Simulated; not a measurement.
Total energies of SiHMe2Cl (C2H7ClSi) from the program at PBE0-D4/def2-TZVPD, gas phase (1 Eh = 27.2114 eV = 2625.5 kJ/mol). The reference geometry is relaxed at r2SCAN-D4/def2-SVP.

Cartesian coordinates in Å:
```
Si 0.3020 0.5431 -0.2961
H -0.0326 1.9960 -0.3614
C -1.0324 -0.4780 -1.1112
H -1.1620 -0.1922 -2.1665
H -1.9968 -0.3347 -0.5957
H -0.7789 -1.5497 -1.0759
C 0.6101 0.0158 1.4687
H 1.4222 0.6040 1.9234
H 0.8922 -1.0482 1.5129
H -0.2986 0.1571 2.0776
Cl 2.0748 0.2869 -1.3757
```

```
                 state   geometry  energy (Eh)
      charge 0 singlet  reference   -829.88135
     charge -1 doublet  reference   -829.84436
free Si atom (triplet)          –   -289.24952
 free H atom (doublet)          –     -0.50104
 free C atom (triplet)          –    -37.80543
free Cl atom (doublet)          –   -459.99797
```

Task: Work out the vertical electron affinity, to the doublet.

Result: E(charge 0 singlet) − E(charge -1 doublet) = -829.88135 − (-829.84436) = -0.03699 Eh = -1.01 eV; negative, so the extra electron isn't bound.

Task: What is the binding energy per atom against free atoms?

Result: Atoms: 1 × (-289.24952) + 7 × (-0.50104) + 2 × (-37.80543) + 1 × (-459.99797) = -828.36563 Eh. Binding: -828.36563 − (-829.88135) = 1.51572 Eh = 41.24 eV, or 3.75 eV for each of 11 atoms (no zero-point energy, no counterpoise term).

At PBE0-D4/def2-TZVPD the highest occupied level of the charge -1 doublet lies above zero (up to 1.94 eV). By energy differences it is unbound by 1.01 eV (vertical, to the charge 0 singlet, at PBE0-D4/def2-TZVPD) and held by the finite basis.

Of two timed runs behind this (PBE0-D4/def2-TZVPD single point; inputs of 11 atoms), the shorter took 2.4 s of wall time and the longer 21 s, on 4 threads of Arm Neoverse V2. Launch command: `dft run in.yaml --threads 4 --pin off --events-out ev --progress --plain --max-ram 3916MiB`. The hosts were shared, so the times are rough. The program was a development build.
